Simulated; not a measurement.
Program: an electronic-structure code.

Input:

```yaml
crystal:
  periodic: [false, false, false]
  atoms:
    - { symbol: B, position_ang: [-0.016157, -0.368898, -0.253643] }
    - { symbol: F, position_ang: [-0.223902, -0.998387, 0.930999] }
    - { symbol: "N", position_ang: [1.292526, 0.077763, -0.571875] }
    - { symbol: H, position_ang: [2.104379, -0.195524, -0.021357] }
    - { symbol: H, position_ang: [1.512057, 0.491515, -1.476835] }
    - { symbol: O, position_ang: [-1.054379, -0.158202, -1.119602] }
    - { symbol: H, position_ang: [-1.900875, -0.439207, -0.731192] }
    - { symbol: S, position_ang: [0.179425, 2.612691, 1.783303] }
    - { symbol: H, position_ang: [0.776823, 1.865338, 0.802836] }
    - { symbol: H, position_ang: [0.122402, 1.52361, 2.597867] }
magnetization:
  spin_polarized: true
  initial_magnetization: 1
basis:
  gaussian: { orbitals: def2-SVP }
hamiltonian:
  xc: pbe
neb:
  order_check: false
  images: 5
  f_tol: 0.05
  max_iterations: 8
  spring: 20.0
  final_atoms:
    - { symbol: B, position_ang: [-0.06636072, 0.6349473, -0.27179706] }
    - { symbol: F, position_ang: [0.0548879, -0.50760243, 2.42682437] }
    - { symbol: "N", position_ang: [1.1725126, 0.17168319, -0.76963873] }
    - { symbol: H, position_ang: [1.26366739, -0.71073439, -1.27532524] }
    - { symbol: H, position_ang: [2.06898762, 0.54500511, -0.4642404] }
    - { symbol: O, position_ang: [-1.29806572, 0.11203903, -0.5692885] }
    - { symbol: H, position_ang: [-1.25845826, -0.6877959, -1.12108673] }
    - { symbol: S, position_ang: [-0.18625708, 2.13207028, 0.84200761] }
    - { symbol: H, position_ang: [1.15335566, 2.32930789, 0.98357119] }
    - { symbol: H, position_ang: [-0.1119704, 0.39177892, 2.15947449] }
  initial_path:
    images:
      - { positions_ang: [[-0.016157, -0.368898, -0.253643], [-0.223902, -0.998387, 0.930999], [1.292526, 0.077763, -0.571875], [2.104379, -0.195524, -0.021357], [1.512057, 0.491515, -1.476835], [-1.054379, -0.158202, -1.119602], [-1.900875, -0.439207, -0.731192], [0.179425, 2.612691, 1.783303], [0.776823, 1.865338, 0.802836], [0.122402, 1.52361, 2.597867]] }
      - { positions_ang: [[-0.00944021, -0.24021147, -0.18238214], [-0.18601988, -0.68641811, 1.16210679], [1.32695796, 0.0582547, -0.62188956], [2.02212155, -0.42949088, -0.34315959], [1.63667403, 0.64011663, -1.29239324], [-1.0914859, -0.0779626, -1.0212342], [-1.83643345, -0.5460152, -0.71838499], [0.15354947, 2.42666435, 1.4413264], [0.70647884, 1.91621883, 1.22778009], [0.0698966, 1.34954275, 2.28873143]] }
      - { positions_ang: [[-0.00272341, -0.11152495, -0.11112128], [-0.14813776, -0.37444922, 1.39321457], [1.36138991, 0.0387464, -0.67190411], [1.93986409, -0.66345776, -0.66496217], [1.76129106, 0.78871825, -1.10795148], [-1.12859281, 0.00227681, -0.92286639], [-1.7719919, -0.6528234, -0.70557798], [0.12767394, 2.24063769, 1.0993498], [0.63613468, 1.96709967, 1.65272418], [0.0173912, 1.1754755, 1.97959586]] }
      - { positions_ang: [[0.00399338, 0.01716158, -0.03986042], [-0.11025564, -0.06248033, 1.62432236], [1.39582187, 0.0192381, -0.72191867], [1.85760664, -0.89742464, -0.98676476], [1.88590809, 0.93731988, -0.92350971], [-1.16569971, 0.08251621, -0.82449859], [-1.70755035, -0.7596316, -0.69277097], [0.1017984, 2.05461104, 0.75737321], [0.56579052, 2.0179805, 2.07766827], [-0.03511421, 1.00140826, 1.67046029]] }
      - { positions_ang: [[-0.01945798, 0.22309015, -0.11717264], [-0.05520779, -0.21085436, 1.89182303], [1.32138544, 0.07005313, -0.73782535], [1.65962689, -0.83519456, -1.08295159], [1.9469346, 0.80654829, -0.77041994], [-1.20982171, 0.09235715, -0.73942856], [-1.55785299, -0.73568637, -0.83554289], [0.00577991, 2.08043079, 0.78558467], [0.76164557, 2.1217563, 1.71296925], [-0.06073294, 0.79819848, 1.83346502]] }
      - { positions_ang: [[-0.04290935, 0.42901873, -0.19448485], [-0.00015994, -0.35922839, 2.1593237], [1.24694902, 0.12086816, -0.75373204], [1.46164714, -0.77296448, -1.17913842], [2.00796111, 0.6757767, -0.61733017], [-1.25394372, 0.10219809, -0.65435853], [-1.40815562, -0.71174114, -0.97831481], [-0.09023858, 2.10625053, 0.81379614], [0.95750062, 2.22553209, 1.34827022], [-0.08635167, 0.5949887, 1.99646976]] }
      - { positions_ang: [[-0.06636072, 0.6349473, -0.27179706], [0.0548879, -0.50760243, 2.42682437], [1.1725126, 0.17168319, -0.76963873], [1.26366739, -0.71073439, -1.27532524], [2.06898762, 0.54500511, -0.4642404], [-1.29806572, 0.11203903, -0.5692885], [-1.25845826, -0.6877959, -1.12108673], [-0.18625708, 2.13207028, 0.84200761], [1.15335566, 2.32930789, 0.98357119], [-0.1119704, 0.39177892, 2.15947449]] }
```

Launched with:

```bash
$ dft run input.yaml --threads 2 --pin off --max-ram 3072MiB --backend cpu --events-out ev --progress --plain --runs-dir out
```

Q: What happens when this is run?

A: The input was rejected before any iteration.

```
Error: a molecule whose nuclei and cores have a total charge of 50 cannot have a net charge of 0 together with 1 unpaired electrons
```

Cost: the PBE/def2-SVP path search behind this (10 atoms in its input) lasted 0.03 s of wall time on 2 threads of Arm Neoverse V1. The host was shared, so the time is rough. The program was a development build.
